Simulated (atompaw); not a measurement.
**Te (Z = 52) PAW (atompaw): all-electron and pseudo phase curves**

atompaw 4.2.0.5 input, output lines left out:

```
Te 52
GGA-PBE scalarrelativistic loggrid 1500 logderivrange -5 5 251
5 5 4 0 0 0
5 0 1.5
5 1 4.5
0 0 0
c
c
c
c
v
c
c
c
v
c
v
2
2.15 1.80 2.00 1.65
y
-0.45
n
y
1.35
n
y
0.3
n
custom rrkj gramschmidtortho sinc
3 0.5 troulliermartins
2.15
2.15
1.80
1.80
2.15
2.15
```

The phase is arctan(r·u′/u) with u = r·R(r), unwrapped; energies in Ry, scanned from -5 to 5 Ry. A pole is an energy at which the radial function vanishes at the test radius. The pseudo phase is shifted by a multiple of π to meet the all-electron one at the reference energy, and phase errors are pseudo minus all-electron; the curves can meet again beyond the range given. Levels narrower than the energy grid can be missing from the lists of poles.

```
channel  radius (bohr)  reference energy (Ry)  poles, all-electron  poles, pseudo  unbroken range about the reference energy with phases within 0.05 rad  phase error 1 Ry above the reference energy (rad)
      s           2.16                  -1.14                 1.32           1.32                                                        the whole range                                             -0.000
      p           2.16                  -0.46                 3.04           3.04                                                        the whole range                                             -0.000
      d           2.16                  -3.11                -2.98          -2.98                                                        the whole range                                             -0.000
```

Note: ghost states, extra bound levels that the all-electron valence spectrum of the same l lacks: s at -127.3 eV, p at -70.0 eV. A true bound ghost makes a file unfit for plane-wave use.

Phases in the p channel:

```
E (Ry)  all-electron  pseudo
 -5.00         1.332   1.370
 -4.76         1.324   1.337
 -4.52         1.315   1.322
 -4.28         1.304   1.310
 -4.04         1.293   1.297
 -3.80         1.281   1.284
 -3.56         1.266   1.268
 -3.32         1.250   1.252
 -3.08         1.231   1.232
 -2.84         1.209   1.210
 -2.60         1.182   1.183
 -2.36         1.150   1.151
 -2.12         1.110   1.111
 -1.88         1.059   1.060
 -1.64         0.993   0.993
 -1.40         0.903   0.903
 -1.16         0.777   0.777
 -0.92         0.593   0.593
 -0.68         0.325   0.325
 -0.44        -0.034  -0.034
 -0.20        -0.419  -0.419
  0.04        -0.737  -0.737
  0.28        -0.961  -0.961
  0.52        -1.115  -1.115
  0.76        -1.222  -1.222
  1.00        -1.300  -1.300
  1.24        -1.359  -1.359
  1.48        -1.406  -1.406
  1.72        -1.443  -1.443
  1.96        -1.474  -1.474
  2.20        -1.501  -1.501
  2.44        -1.524  -1.524
  2.68        -1.544  -1.544
  2.92        -1.562  -1.562
  3.16        -1.579  -1.579
  3.40        -1.595  -1.594
  3.64        -1.609  -1.609
  3.88        -1.624  -1.623
  4.12        -1.637  -1.637
  4.36        -1.651  -1.650
  4.60        -1.665  -1.664
  4.84        -1.679  -1.677
```

The atompaw run behind this took 3.8 s of wall time on one thread (processor not recorded).
